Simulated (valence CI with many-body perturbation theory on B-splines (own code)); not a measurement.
## Bk XXXIII: key properties

Method: relativistic CI+MBPT: five valence electrons over a frozen Dirac-Fock core [Kr] 4d10 4f14, radial functions for each j: 11 s, 11 p, 10 d, 8 f, 5 g, 2 h, with the one-electron correlation potential Σ1 (screened to all orders), the two-electron term Σ2, the three-electron term Σ3, Breit, model QED; selected single and double excitations, second order for the rest, scaled by the run's own slope (own B-spline code, finite nucleus).

The last digits are not significant, and no measured levels were compared; by estimate large intervals hold to a few tenths of a per cent, small ones and those within an open d or f shell to about a per cent. Among the levels kept, up to 260 cm⁻¹ of a level comes from second order outside the variational space, and about a tenth of that is noise between levels of different J, which matters for small intervals. The list stops below the first excitations out of the core.

Levels are named by their leading jj configuration (3d3/2^4 stands for four electrons in 3d with j = 3/2), which in mixed levels can hold well under half, so a name can repeat and another be missing.

Rates and lifetimes use the calculated energies. Strong lines usually hold to 10 to 20 %, long lifetimes can be off by a factor of two.

Problem. What is the ground level?

Solution. (5s^2 5p1/2^2 5p3/2) J=3/2, composition 48 % 5s2.5p3 2P° + 27 % 5s2.5p3 2D° + 25 % 5s2.5p3 4S°, g = 1.352.

Problem. Among levels below 1688400 cm⁻¹, which E1 lines absorb most strongly from the ground level?

Solution. to (5s 5p1/2^2 5p3/2^2) J=3/2 at 6.755 nm, f = 0.501; to (5s^2 5p1/2^2 5d5/2) J=5/2 at 8.738 nm, f = 0.486; to (5s 5p1/2^2 5p3/2^2) J=5/2 at 7.175 nm, f = 0.227.

Problem. Name the longest-lived excited levels whose lifetime is computed, and their main decay.

Solution. (5s^2 5p1/2 5p3/2^2) J=5/2 at 794370 cm⁻¹ lives 369 ns, mostly by M1 to (5s^2 5p1/2^2 5p3/2) J=3/2; (5s^2 5p1/2 5p3/2^2) J=1/2 at 832020 cm⁻¹ lives 172 ns, mostly by M1 to (5s^2 5p1/2^2 5p3/2) J=3/2; (5s^2 5p1/2 5p3/2^2) J=3/2 at 765310 cm⁻¹ lives 121 ns, mostly by M1 to (5s^2 5p1/2^2 5p3/2) J=3/2.

Problem. How well does LS coupling describe the low levels?

Solution. Among the lowest 10 levels the leading LS term, summed over configurations, holds 61 % on average. For single configurations the figures are 60 % in LS and 97 % in jj coupling. Terms mix most in the J = 5/2 level at 1144400 cm⁻¹, where the leading one holds 33 %.

Problem. Where does the other parity begin?

Solution. At (5s^2 5p1/2^2 5d3/2) J=3/2, 967660 cm⁻¹.

Problem. What is the ionisation energy?

Solution. 1062.8 eV; NIST lists 1080 ± 50 eV (theoretical).

A run of the calculation behind this took 2.1 min of wall time on one thread of Arm Neoverse V2. The host was shared, so the time is rough.
